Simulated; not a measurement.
All-electron atom: Ga+ in [Ar] 3d10 4s2.

Calculated with a radial shooting solver on a logarithmic mesh with Libxc functionals: non-relativistic Kohn-Sham, exchange-only PBE, spin-polarised, spherical densities, point nucleus.

Energy parts (eV):
| part | energy |
|---|---|
| total | -52325.403 |
| kinetic | 52325.403 |
| electron-nucleus | -125085.862 |
| Hartree | 22422.551 |
| exchange | -1987.495 |

Orbitals (lengths in bohr, moments of r in powers of bohr; r(max) is where P^2 peaks; r(90%) holds 90 % of the orbital's charge):
| orbital | occ. | eigenvalue (eV) | r(max) | r(90%) |
|---|---|---|---|---|
| 1s | 2 | -10099.93 | 0.03261 | 0.0880 |
| 2s | 2 | -1239.324 | 0.1858 | 0.342 |
| 2p | 6 | -1098.952 | 0.1479 | 0.314 |
| 3s | 2 | -150.2269 | 0.5734 | 0.993 |
| 3p | 6 | -104.7172 | 0.5705 | 1.05 |
| 3d | 10 | -26.8380 | 0.5317 | 1.39 |
| 4s | 2 | -15.2623 | 1.885 | 3.44 |

The highest occupied level is 4s at -15.262 eV. Summed over all electrons, <r^2> = 25.17 bohr^2, which gives a Langevin (diamagnetic) susceptibility term of -19.9 x 10^-6 cm^3/mol.

The calculation behind this took 0.25 s of wall time on one thread (processor not recorded).
